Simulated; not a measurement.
Values are calculated unless marked as measured or tabulated.
Task: Isoelectronic series with 59 electrons, each ion in its NIST ground configuration. Code: a radial shooting solver on a logarithmic mesh with Libxc functionals. Model: Dirac Kohn-Sham, LDA (Slater exchange, Perdew-Wang correlation), spin-unpolarised, spherical densities, finite nucleus; open shells fill j = l - 1/2 first; Fermi nuclear charge, rms radius of each element as measured or else 0.836 A^(1/3) + 0.57 fm. Total energies (hartree) and mean radii <r> (bohr) (* marks an orbital that is empty in some or all of the ions):

| ion | configuration | E (hartree) | 4f7/2* | 4f5/2 | 4d5/2 |
|---|---|---|---|---|---|
| Pr | [Xe] 4f3 6s2 | -9235.4305 | 1.228 | 1.198 | 0.7323 |
| Sm3+ | [Xe] 4f5 | -10425.1321 | 0.9115 | 0.9012 | 0.6726 |
| Tb6+ | [Kr] 4d10 4f8 5s2 5p3 | -11700.6687 | 0.7878 | 0.7798 | 0.6259 |
| Er9+ | [Kr] 4d10 4f10 5s2 5p1 | -13066.3947 | 0.6867 | 0.6799 | 0.5823 |
| Lu12+ | [Kr] 4d10 4f11 5s2 | -14524.2828 | 0.6031 | 0.5972 | 0.5411 |
| Ir18+ | [Kr] 4d10 4f12 5s1 | -17723.1494 | 0.4872 | 0.4823 | 0.4705 |
| Hg21+ | [Kr] 4d10 4f13 | -19470.8202 | 0.4494 | 0.4446 | 0.4426 |
| Bi24+ | [Kr] 4d10 4f13 | -21320.5928 | 0.4138 | 0.4091 | 0.4156 |
| Rn27+ | [Kr] 4d10 4f13 | -23276.2064 | 0.3840 | 0.3794 | 0.3917 |
| Ac30+ | [Kr] 4d10 4f13 | -25342.7982 | 0.3587 | 0.3542 | 0.3703 |
| U33+ | [Kr] 4d10 4f13 | -27524.1525 | 0.3367 | 0.3323 | 0.3511 |
| Am36+ | [Kr] 4d10 4f13 | -29827.2411 | 0.3176 | 0.3131 | 0.3338 |
| Cf39+ | [Kr] 4d10 4f13 | -32259.0668 | 0.3006 | 0.2962 | 0.3181 |
| Md42+ | [Kr] 4d10 4f13 | -34825.8319 | 0.2855 | 0.2810 | 0.3038 |

Estimate the row of W15+ ([Kr] 4d10 4f11 5s2).

Result: E (hartree) -16075.7329; 4f7/2* 0.5335; 4f5/2 0.5283; 4d5/2 0.5021.

Timing: 15 timed runs behind this took 0.14 to 0.19 s of wall time each (median 0.16 s), on one thread (processor not recorded).
